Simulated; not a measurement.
Isoelectronic series with 17 electrons, each ion in its NIST ground configuration. Method: scalar-relativistic Kohn-Sham, PBE, spin-polarised, spherical densities, finite nucleus; open shells are filled with parallel spins first (spin-orbit coupling, left out, can overturn this in heavy ions); Fermi nuclear charge, rms radius of each element as measured or else 0.836 A^(1/3) + 0.57 fm; computed with a radial shooting solver on a logarithmic mesh with Libxc functionals. Total energies (hartree) and orbital eigenvalues (eV):

ion	configuration	E (hartree)	3p down	3p up
Lr86+	[Ne] 3s2 3p5	-27375.7249	-13272.11	-13286.59
Rf87+	[Ne] 3s2 3p5	-28030.2452	-13587.91	-13602.58
Db88+	[Ne] 3s2 3p5	-28697.1063	-13908.13	-13922.98
Sg89+	[Ne] 3s2 3p5	-29376.6359	-14232.80	-14247.83
Bh90+	[Ne] 3s2 3p5	-30069.1787	-14561.96	-14577.18
Hs91+	[Ne] 3s2 3p5	-30775.3640	-14895.63	-14911.04
Mt92+	[Ne] 3s2 3p5	-31494.0540	-15233.89	-15249.49
Ds93+	[Ne] 3s2 3p5	-32227.1935	-15576.75	-15592.54

Time and hardware: 8 timed runs behind this needed 0.09 to 0.1 s of wall time each (median 0.09 s), on one thread (processor not recorded).
